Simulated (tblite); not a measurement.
Method: GFN2-xTB as coded in tblite; computed harmonic values from a numerical Hessian at the method's own geometry, unscaled. This tight-binding method is rough: wavenumbers can miss measured ones by several per cent, in bad cases by 10 to 20. Modes of hydrogen on phosphorus and silicon can be 10 to 20 % off. One conformer each. Thermal functions are those of the rigid rotor and harmonic oscillator, without mixing of conformers.

Problem. Order these by their ideal-gas entropy at 500 K and 1 bar, highest first (J/(mol K)).
A. `[SiH3]PC1CCCCC1`
B. `CC[P@H+](C)COC`
C. `C[P@@H](COC)=O`
D. `N#C[C@@H]1CO[C@H](F)O1`

Solution. B (541.1), A (530.8), C (448.4), D (420.7).

| SMILES | atoms | mass (u) | symmetry number | modes under 300 cm⁻¹ | ZPE (kJ/mol) | S translation (J/(mol K)) | S rotation | S vibration | S | Cp |
| --- | --- | --- | --- | --- | --- | --- | --- | --- | --- | --- |
| CC[P@H+](C)COC | 21 | 121.08 | 1 | 10 | 468.4 | 179.4 | 127.1 | 234.6 | 541.1 | 249.6 |
| [SiH3]PC1CCCCC1 | 23 | 146.07 | 1 | 6 | 502.4 | 181.8 | 131.2 | 217.8 | 530.8 | 274.0 |
| COC[P@H](C)=O | 15 | 108.03 | 1 | 6 | 309.9 | 178.0 | 121.2 | 149.3 | 448.4 | 185.4 |
| N#C[C@@H]1CO[C@H](F)O1 | 12 | 117.02 | 1 | 4 | 211.1 | 179.0 | 122.8 | 118.9 | 420.7 | 162.2 |

Entropies and Cp are for 500 K and 1 bar.

Timing: of two of the runs behind this (GFN2-xTB harmonic vibrations; inputs of 12 to 23 atoms), the shorter took 0.24 s of wall time and the longer 0.88 s, on one thread of Arm Neoverse V2. The hosts were shared with other jobs.
